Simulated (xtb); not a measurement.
C₂H₅O (SMILES CC=[OH+]), charge +1, singlet, geometry from GFN2-xTB, atoms displaced at random by about 0.06 Å a coordinate; GFN2-xTB run with xtb.

Starting point, a job that works:

Input for xtb:
```
$ xtb mol.xyz --gfn 2 --chrg 1 --uhf 0 --ohess --json

# file mol.xyz
8

O      1.29203595     0.36924242     0.08532712
C     -0.20483077     0.33953761     0.05939791
H     -0.48421837     1.43968223    -0.14862504
C     -0.95072855    -0.77438898    -0.04051895
H     -0.54666275    -1.64802416     0.02600221
H     -1.69657914    -0.60209838     0.59714667
H     -1.63146408    -0.78906095    -0.99474192
H      1.56690279    -0.41551717     0.16385993
```

It converges to -10.40264 Eh.

Edit:
```diff
-$ xtb mol.xyz --gfn 2 --chrg 1 --uhf 0 --ohess --json
+$ xtb mol.xyz --gfn 2 --chrg 1 --uhf 0 --ohess --charge=0 --json
```

Problem. Predict the outcome of the edited job.

Solution. An option is misspelt. The program ignores the option; the run is otherwise unchanged.

Edit:
```diff
-$ xtb mol.xyz --gfn 2 --chrg 1 --uhf 0 --ohess --json
+$ xtb mol.xyz --gfn 3 --chrg 1 --uhf 0 --ohess --json
```

Problem. What happens when this is run?

Solution. --gfn 3 names no method. The program accepts it and gives the same energy as the correct input, -10.40264 Eh, so here the slip does no harm.

Edit:
```diff
-$ xtb mol.xyz --gfn 2 --chrg 1 --uhf 0 --ohess --json
+$ xtb mol.xyz --gfn 2 --chrg 1 --uhf 0 --ohess --iterations 3 --json
```

Problem. What does the program do after this edit?

Solution. --iterations 3 is too few SCF cycles. The run doesn't converge: `-1- scf: Self consistent charge iterator did not converge`.
